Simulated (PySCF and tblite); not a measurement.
5 regioisomers of C₉H₁₂N₂Si:

```tsv
isomer	SMILES
A	[CH:1]#[C:2][c:3]1[cH:4][cH:5][n:6][c:7]([Si:8]([CH3:9])([CH3:10])[CH3:11])[n:12]1
B	[CH:1]#[C:2][c:3]1[cH:4][n:5][c:6]([Si:7]([CH3:8])([CH3:9])[CH3:10])[n:11][cH:12]1
C	[CH:1]#[C:2][c:3]1[n:4][cH:5][cH:6][c:7]([Si:8]([CH3:9])([CH3:10])[CH3:11])[n:12]1
D	[CH:1]#[C:2][c:3]1[cH:4][n:5][cH:6][n:7][c:8]1[Si:9]([CH3:10])([CH3:11])[CH3:12]
E	[CH:1]#[C:2][c:3]1[n:4][cH:5][c:6]([Si:7]([CH3:8])([CH3:9])[CH3:10])[cH:11][n:12]1
```

Each isomer is a Boltzmann average at 298.15 K over at most 3 conformers: GFN2-xTB geometries, energies PBE0/6-31G* (D3(BJ) added where defined), GIAO shieldings PBE0/6-31G*, GFN2-xTB thermal terms. Programs: PySCF with density fitting and tblite.

(1) What shifts does each isomer give (ppm)?

Unscaled ²⁹Si and ¹⁵N shifts at such levels can be off by tens of ppm; differences between conformers or isomers are more reliable. Shifts are unscaled: against experiment ¹³C can be off by 15 ppm or more and ¹H by 0.8 ppm. At least one structure keeps an imaginary mode at the tight-binding level. The search found a single conformer for at least one isomer; other rotamers may be missing.

Answers

(1) 
A: ¹H (against TMS): 8.86 (H5, 1H), 7.18 (H4, 1H), 2.72 (H1, 1H), 0.31 (H9/H10/H11, 9H). ¹³C (against TMS): 174.4 (C7), 148.4 (C5), 142.8 (C3), 119.9 (C4), 81.0 (C1), 76.8 (C2), -1.0 (C9/C10/C11). ²⁹Si (against TMS): 0.0 (Si8). ¹⁵N (against NH3): 307.0 (N12), 304.7 (N6).

B: ¹H (against TMS): 8.94 (H4/H12, 2H), 2.92 (H1, 1H), 0.31 (H8/H9/H10, 9H). ¹³C (against TMS): 173.0 (C6), 152.5 (C4/C12), 112.5 (C3), 85.3 (C1), 73.4 (C2), -0.9 (C8/C9/C10). ²⁹Si (against TMS): -0.2 (Si7). ¹⁵N (against NH3): 302.2 (N5/N11).

C: ¹H (against TMS): 8.71 (H5, 1H), 7.23 (H6, 1H), 2.39 (H1, 1H), 0.29 (H9/H10/H11, 9H). ¹³C (against TMS): 170.4 (C7), 148.3 (C5), 146.4 (C3), 120.7 (C6), 77.6 (C2), 74.8 (C1), -1.3 (C9/C10/C11). ²⁹Si (against TMS): -0.1 (Si8). ¹⁵N (against NH3): 311.5 (N12), 293.5 (N4).

D: ¹H (against TMS): 9.49 (H6, 1H), 8.87 (H4, 1H), 3.13 (H1, 1H), 0.40 (H10/H11/H12, 9H). ¹³C (against TMS): 174.5 (C8), 154.1 (C4), 149.3 (C6), 120.0 (C3), 87.6 (C1), 75.6 (C2), -1.4 (C10/C11/C12). ²⁹Si (against TMS): 2.3 (Si9). ¹⁵N (against NH3): 302.9 (N7), 284.2 (N5).

E: ¹H (against TMS): 8.91 (H5/H11, 2H), 2.43 (H1, 1H), 0.27 (H8/H9/H10, 9H). ¹³C (against TMS): 154.6 (C5/C11), 147.2 (C3), 125.4 (C6), 77.4 (C2), 76.0 (C1), -0.7 (C8/C9/C10). ²⁹Si (against TMS): 1.9 (Si7). ¹⁵N (against NH3): 294.0 (N4/N12).


¹⁵N shifts are against a computed isolated NH3 molecule, about 20 ppm from the liquid.

Timing: the calculation behind this (24 atoms in its input) took 9.9 min on one thread of Arm Neoverse V1, with a peak memory of 1.1 GiB. The host was shared with other jobs, which can slow a run.
